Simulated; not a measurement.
C₂H₅ClInNO₂ (SMILES CC#N.[OH][In]([OH])[Cl]), singlet, geometry from GFN2-xTB (such geometries of metal compounds can be far from the true shape) (all electrons, no relativity), with bond 6-5 at 1.4 times its length; CASSCF(6,5)/STO-3G.

Input for the program:
Input:
```yaml
crystal:
  periodic: [false, false, false]
  atoms:
    - {symbol: In, position_ang: [0.38409810, 0.47865566, 0.20092968]}
    - {symbol: Cl, position_ang: [1.69706126, -0.23350214, -1.52473115]}
    - {symbol: O, position_ang: [0.20867676, -0.49271085, 1.88819919]}
    - {symbol: H, position_ang: [0.12057226, 0.16474175, 2.57884625]}
    - {symbol: O, position_ang: [0.01428175, 2.38256031, 0.41933150]}
    - {symbol: H, position_ang: [0.25428225, 3.06379164, -0.70625811]}
    - {symbol: C, position_ang: [-2.80206062, -2.67576002, 0.13076950]}
    - {symbol: C, position_ang: [-2.13463265, -1.48855945, -0.28388106]}
    - {symbol: N, position_ang: [-1.60633048, -0.53110816, -0.62663573]}
    - {symbol: H, position_ang: [-3.84155931, -2.45406065, 0.37069921]}
    - {symbol: H, position_ang: [-2.29639578, -3.05874020, 1.01795385]}
    - {symbol: H, position_ang: [-2.75837087, -3.42080787, -0.66308854]}
basis:
  gaussian:
    orbitals: STO-3G
hamiltonian:
  xc: hf
magnetization: {spin_polarized: false}
correlation: {active_space: {window: {electrons: 6, orbitals: 5}}}
```

It wrote (shortened):

```
Functional definition: HF
893 factors; integrals over basis functions are off by at most 7.2e-5 eV
mean field evaluation 1: about -174598.4884 eV, gradient 4.3e1 eV
mean field evaluation 2: about -174598.6046 eV, gradient 4.3e1 eV
mean field evaluation 4: about -174605.4278 eV, gradient 5.2e0 eV
mean field evaluation 8: about -174605.5217 eV, gradient 1.5e-1 eV
mean field -174605.52178424 eV, -6416.6345736973 hartree, gradient 5.1e-6 eV, S^2 0.000000; 0 other end points of the search recorded, 0 dependent functions left out
reference -174605.52178424 eV, -6416.6345736973 hartree; 53, 53 occupied and 13, 13 virtual orbitals, 893 factors
state -174608.09105987 eV, -6416.7289928352 hartree
Total energy: -174608.09105987 eV, -6416.7289928352 hartree
```
